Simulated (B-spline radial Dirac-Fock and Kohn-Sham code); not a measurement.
Subshell cross sections of Lr³⁺, photon energy 139 eV

System: lawrencium as Lr³⁺, [Rn] 5f14.

Input file task.json (cfg lists n, l and occupation; rrms is the nuclear radius in fm):

```json
{"items": [{
  "Z": 103,
  "q": 3,
  "cfg": [[1, 0, 2], [2, 0, 2], [2, 1, 6], [3, 0, 2], [3, 1, 6], [3, 2, 10], [4, 0, 2], [4, 1, 6], [4, 2, 10], [4, 3, 14], [5, 0, 2], [5, 1, 6], [5, 2, 10], [5, 3, 14], [6, 0, 2], [6, 1, 6]],
  "A": 266,
  "rrms": 5.9465,
  "do": ["binding", "quiet", "photo"],
  "hv": [27.5, 33.2, 43.8, 139.0, 271.0, 387.0, 465.0, 502.0, 695.0, 1650.0, 1990.0, 2800.0, 5260.0, 8040.0, 33500.0, 40500.0, 58600.0, 64900.0, 75700.0, 80400.0, 117000.0, 140000.0, 142000.0, 143000.0]
}]}
```

Run with: `python xray_run.py task.json out`

These are calculated numbers from a radial B-spline solver; the model is independent-particle photoionisation in a Dirac-Hartree-Slater potential with a Latter tail, all multipoles, thresholds from Dirac-Fock ΔSCF. The asymmetry parameter β is from the dipole term alone. Kinetic energies are from the vacuum level.

The last column is dσ/dΩ = σ/(4π) · [1 + β P₂(cos θ)] at θ = 90° from the polarisation vector of linearly polarised light.

```csv
subshell,electrons,binding (eV),kinetic (eV),σ (kb),β,dσ/dΩ (kb/sr)
5f5/2,6,44.19,94.81,6020,0.50,360
5f7/2,8,41.62,97.38,?,?,?
6s,2,106.7,32.27,94.9,-0.72,10.3
6p1/2,2,76.61,62.39,301,1.68,3.86
6p3/2,4,56.70,82.30,175,0.07,13.5
```

Problem. What are σ and β for 5f7/2?

Solution. σ = 7200 kb, the largest of all subshells and 52 % of the total, and β = 0.55, which gives dσ/dΩ = 414 kb/sr.

At such low photon energies correlation between channels can change these cross sections by tens of per cent.

Run: 22 s of CPU time on 1 thread of Neoverse-N1 (shared host), peak memory 0.53 GiB.
